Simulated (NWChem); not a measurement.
```json
[
 {"": "A", "SMILES": "C[Si@H](O)Cl", "formula": "CH5ClOSi", "geometry optimised at": "PBE0/def2-SVP"},
 {"": "B", "SMILES": "F/C=C(/F)[SiH2]Cl", "formula": "C2H3ClF2Si", "geometry optimised at": "B3LYP/6-31G* (spherical d)"},
 {"": "C", "SMILES": "N(C)(C)[Si]O", "formula": "C2H7NOSi, singlet", "geometry optimised at": "PBE0/def2-SVP"},
 {"": "D", "SMILES": "CC(Cl)Cl", "formula": "C2H4Cl2", "geometry optimised at": "PBE0/def2-SVP"}
]
```

Task: Rank by solvation free energy in water, lowest first, as NWChem gives it at M06-2X/def2-SVP with SMD on gas-phase geometries. Flexible species stand in one conformer each, which need not be the lowest.

Result: C (-5.0 kcal/mol), A (-4.0 kcal/mol), D (-1.4 kcal/mol), B (1.2 kcal/mol)
